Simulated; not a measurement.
Pr4+, 55 electrons, occupied as [Xe] 4f1 (the NIST ground configuration).

All-electron calculation, Dirac Kohn-Sham, LDA (Slater exchange, Perdew-Wang correlation), spin-unpolarised, spherical densities, finite nucleus; open shells fill j = l - 1/2 first; Fermi nuclear charge, rms radius 4.8919 fm. Program: a radial shooting solver on a logarithmic mesh with Libxc functionals.

Energy parts (eV):
| part | energy |
|---|---|
| total | -251230.68 |
| kinetic | 270149.58 |
| electron-nucleus | -610443.32 |
| Hartree | 94724.79 |
| exchange-correlation | -5661.74 |

Orbitals (lengths in bohr, moments of r in powers of bohr; <r^-3> diverges for s and p1/2):
| orbital | occ. | eigenvalue (eV) | <r^-3> | small-component weight |
|---|---|---|---|---|
| 1s1/2 | 2 | -41782.26 | - | 4.77e-02 |
| 2s1/2 | 2 | -6763.555 | - | 1.04e-02 |
| 2p1/2 | 2 | -6398.015 | - | 1.04e-02 |
| 2p3/2 | 4 | -5916.505 | 7502 | 9.79e-03 |
| 3s1/2 | 2 | -1501.059 | - | 3.20e-03 |
| 3p1/2 | 2 | -1345.191 | - | 3.14e-03 |
| 3p3/2 | 4 | -1249.882 | 1526 | 2.96e-03 |
| 3d3/2 | 4 | -976.6676 | 251.5 | 2.85e-03 |
| 3d5/2 | 6 | -956.1174 | 227.9 | 2.79e-03 |
| 4s1/2 | 2 | -339.1236 | - | 1.01e-03 |
| 4p1/2 | 2 | -280.6021 | - | 9.40e-04 |
| 4p3/2 | 4 | -259.6254 | 336.9 | 8.79e-04 |
| 4d3/2 | 4 | -163.0807 | 46.65 | 7.35e-04 |
| 4d5/2 | 6 | -159.3443 | 41.86 | 7.19e-04 |
| 4f5/2 | 1 | -49.1199 | 5.630 | 4.22e-04 |
| 4f7/2 | 0 | -48.6658 | 5.490 | 4.17e-04 |
| 5s1/2 | 2 | -81.1210 | - | 2.45e-04 |
| 5p1/2 | 2 | -63.9653 | - | 2.05e-04 |
| 5p3/2 | 4 | -60.4049 | 57.15 | 1.91e-04 |

The highest occupied level is 4f5/2 at -49.120 eV. Summed over all electrons, <r^2> = 34.28 bohr^2, which gives a Langevin (diamagnetic) susceptibility term of -27.1 x 10^-6 cm^3/mol.

Cost: the calculation behind this took 0.17 s of wall time on one thread (processor not recorded).
